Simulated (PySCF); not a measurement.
**imidazo[1,2-a]pyridine: full NMR table**

```yaml
Formula: C7H6N2
SMILES: c1ccn2ccnc2c1
Point_group_of_the_computed_structure: Cs
Degrees_of_unsaturation: 6
Carbon_signals: 7
Proton_signals: 6
```

Mapped SMILES: `[cH:1]1[cH:2][cH:3][n:4]2[cH:5][cH:6][n:7][c:8]2[cH:9]1`. Hydrogens are named by the atom that carries them.

[PySCF: structure optimised with GFN2-xTB; σ from GIAO-PBE0/pcSseg-1; no solvent; no relativistic terms; single conformer]

References, each an isolated molecule treated in the same way: 1H (31.72 ppm), 13C (186.93 ppm) against TMS; 15N (267.73 ppm) against NH3.

| carbon | δC, type | δH (multiplicity) | HMBC from (2–3 bonds) | span of the C tensor (ppm) |
| --- | --- | --- | --- | --- |
| C1 | 127.6, CH | 7.39 (m) | H(C3), H(C9), H(C2) | 225 |
| C2 | 117.8, CH | 7.05 (m) | H(C3), H(C9), H(C1) | 214 |
| C3 | 128.6, CH | 8.38 (d) | H(C5), H(C1), H(C2) | 175 |
| C5 | 113.6, CH | 7.60 (m) | H(C3), H(C6) | 129 |
| C6 | 141.9, CH | 7.94 (m) | H(C5) | 172 |
| C8 | 149.4, C | – | H(C3), H(C9), H(C6), H(C5), H(C1) | 155 |
| C9 | 125.6, CH | 7.98 (d) | H(C1), H(C2) | 206 |

Other nuclei:
```json
{"atoms": "N7", "nucleus": "15N", "environment": "pyridine-type nitrogen of an azole", "δ (ppm)": "286.4", "σ (ppm)": "-18.7"}
{"atoms": "N4", "nucleus": "15N", "environment": "pyrrole-type ring nitrogen", "δ (ppm)": "233.2", "σ (ppm)": "34.6"}
```

Carbon types of the structure: 1 × C, 6 × CH, which accounts for all hydrogens. δC 149.4: ring-fusion aromatic carbon. δC 141.9, 128.6, 113.6: aromatic CH next to a ring nitrogen. δC 127.6, 125.6, 117.8: aromatic CH. δH 8.38, 7.94, 7.60: hydrogen on an aromatic CH next to a ring nitrogen. δH 7.98, 7.39, 7.05: hydrogen on an aromatic CH; it sits in the deshielding region of the aromatic ring current.

Shifts are as computed. Against solution values, carbons near 30 ppm lie about +3 ppm off and those near 130 ppm about +5 ppm. Of 1211 compounds with measured shifts, 218 miss one by over three times the rms of a fit or turn the order of signals round; such compounds aren't used in these exercises. Experimental scales use liquid or dissolved standards, which lie at an offset from isolated NH3 (liquid NH3: subtract about 20 ppm). Unscaled 15N shifts of sp2 nitrogen come out 20 to 40 ppm too high even then. No couplings were computed; multiplicities are counted from neighbouring protons, with m where these are inequivalent, close in shift, in a saturated or five-membered ring or joined by F or P, and br s for small geminal =CH2 splittings.

Run time: the PBE0/pcSseg-1 NMR shielding run behind this (15 atoms in its input) took 32 s on one thread (processor not recorded).
